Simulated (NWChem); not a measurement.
|  | SMILES | formula | geometry optimised at |
|---|---|---|---|
| A | [CH3][Bi]([CH3])[CH3] | C3H9Bi | PBE0/def2-SVP |
| B | [NH2][Al]([NH2])[Cl] | AlN2H4Cl | PBE0/def2-SVP |
| C | [F][Ba][F] | BaF2 | PBE-D3(BJ)/def2-SVP |
| D | I | HI | PBE0/def2-SVP |

Q: Rank by dipole moment, lowest first, as NWChem gives it at PBE/def2-SVP; def2 core potentials past Kr. Flexible species stand in one conformer each, which need not be the lowest.

A: A (0.17 D), D (0.62 D), B (2.66 D), C (6.85 D)
